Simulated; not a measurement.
A geometry optimisation was started from the structure below. C3H10Al2 (intended: SMILES C[CH2][AlH][CH2][AlH2]), torsions set: C1-C2-Al3-C4 = 120 deg, C2-Al3-C4-Al5 = 60 deg, H6-C1-C2-Al3 = 60 deg.

```xyz
15

C     -1.2443     0.1493     2.2682
C     -0.0314     0.3380     1.3682
Al     0.0246    -1.0422    -0.0775
C     -0.0178    -0.4769    -1.9845
Al     1.5517     0.6886    -2.3599
H     -1.2162    -0.8521     2.7485
H     -2.1712     0.2257     1.6617
H     -1.2682     0.9348     3.0533
H      0.8973     0.2576     1.9713
H     -0.0694     1.3426     0.8968
H      0.1159    -2.5911     0.2967
H      0.0189    -1.3726    -2.6377
H     -0.9524     0.0874    -2.1810
H      1.7639     1.2895    -3.8238
H      2.5986     1.0213    -1.2004
```
Charge 0, spin multiplicity 1.

Level of theory: PBE0/def2-TZVP, restricted.

After 58 energy evaluations the energy has fallen by 5.73 kcal/mol and the intended bonds are there. The end point (C1): minimum. The set torsions now read -176, 94, 60°.

Final geometry:
Bonds (Å): C1–C2 1.528, C1–H6 1.093, C1–H7 1.093, C1–H8 1.094, C2–Al3 1.963, C2–H9 1.099, C2–H10 1.099, Al3–C4 1.945, Al3–H11 1.595, C4–Al5 1.933, C4–H12 1.098, C4–H13 1.098, Al5–H14 1.590, Al5–H15 1.591; angles (°): C2–C1–H6 111.7, C2–C1–H7 111.7, C2–C1–H8 112.3, H6–C1–H7 106.6, H6–C1–H8 107.1, H7–C1–H8 107.2, C1–C2–Al3 116.5, C1–C2–H9 110.3, C1–C2–H10 110.1, Al3–C2–H9 107.7, Al3–C2–H10 107.4, H9–C2–H10 104.0, C2–Al3–C4 120.9, C2–Al3–H11 120.4, C4–Al3–H11 118.7, Al3–C4–Al5 118.5, Al3–C4–H12 106.4, Al3–C4–H13 107.2, Al5–C4–H12 107.3, Al5–C4–H13 107.6, H12–C4–H13 109.9, C4–Al5–H14 120.7, C4–Al5–H15 120.0, H14–Al5–H15 119.3.

Another start of this set ends 0.18 kcal/mol lower at this level (same bonds; that end against this one: another conformation, C–Al–C–C torsions 3° against 176°; C1). Bonds are judged by distance (1.2 times the sum of covalent radii, 1.32 for bridging hydrogen, 1.5 where pieces are held stiffly; atoms across a flat four-ring of two O, N, S or halogen bridges, and doubly bridged s-block atoms, are not joined).
